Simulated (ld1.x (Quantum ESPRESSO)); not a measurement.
# How hard is this Ho (Z = 67) TM potential?

ld1.x (Quantum ESPRESSO) 7.5 input, shortened:

```
&input
   title='Ho', zed=67., rel=2, dft='PZ', iswitch=3,
   config='[Xe] 4f10 5d1 6s2 6p0', rel_dist='average'
 /
 &inputp
   pseudotype=2, tm=.true., lloc=0,
   nlcc=.true., new_core_ps=.true.
 /
3
6P  2  1   0.00   0.00  4.20  4.20  0.0
5D  3  2   1.00   0.00  3.35  3.35  0.0
6S  1  0   2.00   0.00  3.35  3.35  0.0
 &test
   configts(1)='5d1 6s2 6p0'
 /
```

Open shells are filled in proportion to 2j + 1 (rel_dist='average').

The pseudo-atom Hamiltonian at the reference potential is diagonalised in spherical Bessel functions j_l(qr) that vanish at 20 bohr, with q² up to the cutoff. All-electron valence levels (Ry): 6p1/2 -0.1179, 6p3/2 -0.0963, 5d3/2 -0.1875, 5d5/2 -0.1656, 6s -0.3298.

**Question.** How do the lowest levels (Ry) of each channel move with the cutoff, and are there ghosts?

**Answer.**

```tsv
cutoff (Ry)	p1/2 #1	p1/2 #2	p3/2 #1	p3/2 #2	d3/2 #1	d5/2 #1	s #1	s #2	f #1	f #2	Σ f·Δε (mRy)
8	-0.1178	0.0432	-0.0963	0.0485	-0.1158	-0.1071	-0.3287	0.0008	0.0999	0.2107	66.0
10	-0.1178	0.0432	-0.0963	0.0485	-0.1574	-0.1420	-0.3295	0.0006	0.0999	0.2107	26.8
12	-0.1178	0.0432	-0.0963	0.0485	-0.1784	-0.1588	-0.3297	0.0006	0.0999	0.2107	8.0
15	-0.1178	0.0432	-0.0963	0.0485	-0.1856	-0.1643	-0.3297	0.0006	0.0999	0.2107	1.8
18	-0.1178	0.0432	-0.0963	0.0485	-0.1874	-0.1656	-0.3298	0.0006	0.0999	0.2107	0.1
21	-0.1178	0.0432	-0.0963	0.0485	-0.1874	-0.1656	-0.3298	0.0006	0.0999	0.2107	0.1
25	-0.1178	0.0432	-0.0963	0.0485	-0.1875	-0.1656	-0.3298	0.0006	0.0999	0.2107	0.0
400	-0.1178	0.0432	-0.0963	0.0485	-0.1875	-0.1656	-0.3298	0.0006	0.0999	0.2107	0.0
```

Result: no extra level below or beside the all-electron valence levels (p1/2, p3/2, d3/2, d5/2, s, f tested); 10 mRy is reached at 12 Ry and 1 mRy at 18 Ry.

Time and hardware: the calculation behind this needed 1.8 s of wall time on one thread (processor not recorded).
